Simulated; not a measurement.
# Counterpoise correction, worked out

The pair of K⁺ (SMILES [K+], atom 1) and CH$_{2}$F$_{2}$ (SMILES FCF, atoms 2–6), both closed shells, in one local arrangement (a lower one may exist), relaxed at PBE0-D4/def2-TZVP:

```tsv
atom	x (Å)	y (Å)	z (Å)
K1	0.0886	0.3336	-2.7294
F2	0.1126	-1.0538	-0.3088
C3	-0.0208	-0.0783	0.6406
F4	-0.1010	1.0979	-0.0529
H5	-0.9511	-0.2354	1.1853
H6	0.8717	-0.0640	1.2652
```

Program: an electronic-structure code. Basis: def2-TZVPPD. Cores are frozen in the correlated methods. The outer core shell of Li, Na, Mg and K is correlated. The def2 sets are not built for correlating such inner shells, so the correlated values are less sure here.

CCSD(T) total energies in eV:

| system | geometry | basis functions | energy |
| --- | --- | --- | --- |
| pair | pair | all | -22800.66827 |
| K⁺ | as in the pair | all (partner as ghosts) | -16304.28397 |
| CH$_{2}$F$_{2}$ | as in the pair | all (partner as ghosts) | -6495.79288 |
| K⁺ | as in the pair | its own | -16304.24723 |
| CH$_{2}$F$_{2}$ | as in the pair | its own | -6495.78573 |
| K⁺ | free (PBE0-D4 minimum) | its own | -16304.24723 |
| CH$_{2}$F$_{2}$ | free (PBE0-D4 minimum) | its own | -6495.79743 |

(1) Work out the interaction energy with and without the counterpoise correction, the superposition error, and the binding energy from the relaxed fragments.

T1 diagnostic: at most 0.013.

## Answers

(1) Without correction: -22800.66827 − (-16304.24723) − (-6495.78573) = -0.63531 eV.
With correction (each fragment in the whole basis): -22800.66827 − (-16304.28397) − (-6495.79288) = -0.59142 eV = -13.64 kcal/mol.
The superposition error is the difference, 0.04389 eV, 7 % of the uncorrected value: each fragment borrows its partner's functions.
Deformation from the free shapes: 0.00000 eV for K⁺ and 0.01170 eV for CH$_{2}$F$_{2}$.
Binding energy from relaxed fragments: -0.59142 + 0.00000 + 0.01170 = -0.57972 eV = -13.37 kcal/mol (electronic, without zero-point energy; negative means bound). For comparison, the corrected interaction energy by CCSD(T) at an estimated basis limit (MP2 extrapolated from triple and quadruple zeta, plus CCSD(T) − MP2 in triple zeta) is -0.624 eV; triple zeta with the correction binds less.

For scale, one of the runs: CCSD(T)/def2-TZVPPD, 187 basis functions, launched by `dft run in.yaml --threads 4 --pin off --events-out ev --progress --plain --max-ram 9574MiB`. Time: 48 s of wall clock on 4 CPU threads of an Arm Neoverse V1; the host was shared. Peak host memory: 2.2 GiB.
